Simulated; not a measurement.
Reactions of CH3Cl3STi, SMILES `C[S][Ti]([Cl])([Cl])[Cl]`.

Program: an electronic-structure code. Geometries: PBE0-D4/def2-TZVP. ΔE: electronic, gas phase. CBS: MP2 limit from def2 TZ/QZ plus the TZ coupled-cluster correction, frozen cores. This one scheme is used for every species. Functionals use def2-TZVPP. Triplets are unrestricted, without spin–orbit coupling. Elements past krypton have def2 core potentials. For Br, Cd, Ge, In, Ti outer-core shells are correlated without core-valence functions, which leaves a few kJ/mol of doubt a bond. Scalar relativity is left out up to krypton. One conformer a species, not always the lowest.

```
                                                                                                       reaction  ωB97X-V (kcal/mol)  r2SCAN-D4 (kcal/mol)  B2PLYP (kcal/mol)  CCSD(T)/CBS(def2) (kcal/mol)
                                          `C[S][Ti]([Cl])([Cl])[Cl]` + HBr → `[Cl][Ti]([Cl])([Cl])[Br]` + CH₃SH               -11.6                 -11.1              -11.9                         -10.8
                                          `C[S][Ti]([Cl])([Cl])[Cl]` + H₂S → `[SH][Ti]([Cl])([Cl])[Cl]` + CH₃SH                 1.6                   2.2                2.0                           2.8
                                         `C[S][Ti]([Cl])([Cl])[Cl]` + NH₃ → `[NH2][Ti]([Cl])([Cl])[Cl]` + CH₃SH                 3.2                   7.2                7.3                           6.8
                                    `C[S][Ti]([Cl])([Cl])[Cl]` → `[CH2]` (triplet) + `[SH][Ti]([Cl])([Cl])[Cl]`               105.2                  97.9              101.0                         103.6
                    `C[S][Ti]([Cl])([Cl])[Cl]` + `[NH2][Ge][Cl]` → `[NH2][Ti]([Cl])([Cl])[Cl]` + `C[S][Ge][Cl]`                -1.4                  -0.5                1.3                           0.1
          `C[S][Ti]([Cl])([Cl])[Cl]` + `C[O][In]([OH])[SH]` → `C[O][In]([SH])[O]C` + `[SH][Ti]([Cl])([Cl])[Cl]`                12.9                  13.7               13.7                          14.7
                                          `C[S][Ti]([Cl])([Cl])[Cl]` + H₂O → `[OH][Ti]([Cl])([Cl])[Cl]` + CH₃SH               -10.3                  -6.5               -5.9                          -4.2
                      `C[S][Ti]([Cl])([Cl])[Cl]` + `[SH][Cd][Cl]` → `C[S][Cd][Cl]` + `[SH][Ti]([Cl])([Cl])[Cl]`                 4.8                   4.8                4.9                           5.5
                                          `C[S][Ti]([Cl])([Cl])[Cl]` + HCl → `[Cl][Ti]([Cl])([Cl])[Cl]` + CH₃SH               -12.0                 -10.9              -10.9                          -9.4
`C[S][Ti]([Cl])([Cl])[Cl]` + `[CH3][Ti]([F])([F])[Cl]` → `[CH3][Ti]([Cl])([Cl])[Cl]` + `C[S][Ti]([F])([F])[Cl]`                 0.4                   0.8                2.1                           1.8
```

Largest T1 diagnostic: 0.026, for `[SH][Ti]([Cl])([Cl])[Cl]`, so its coupled-cluster energy is less sure.

Wall-clock times of runs on species here (2 to 13 atoms): PBE0-D4/def2-TZVPP single point (22 runs), 0.2 to 8.6 s each on 2 to 8 threads, plus one NVIDIA H100 GPU for 2 of the runs; wB97X-V/def2-TZVPP single point (22 runs), 0.45 to 17 s each on 2 to 8 threads, plus one NVIDIA H100 GPU for 2 of the runs; CCSD(T)/def2-TZVPP single point (22 runs), 0.25 s to 5.7 min each on 2 to 8 threads, plus one NVIDIA H100 GPU for 4 of the runs; PBE0-D4/def2-TZVP vibrational analysis (21 runs), 0.8 s to 3.7 min each on 2 to 8 threads, plus one NVIDIA H100 GPU for 2 of the runs. They ran on various AMD EPYC, Arm Neoverse and Intel Xeon processors (where recorded). Some hosts and some GPUs were shared with other jobs. The program was a development build.
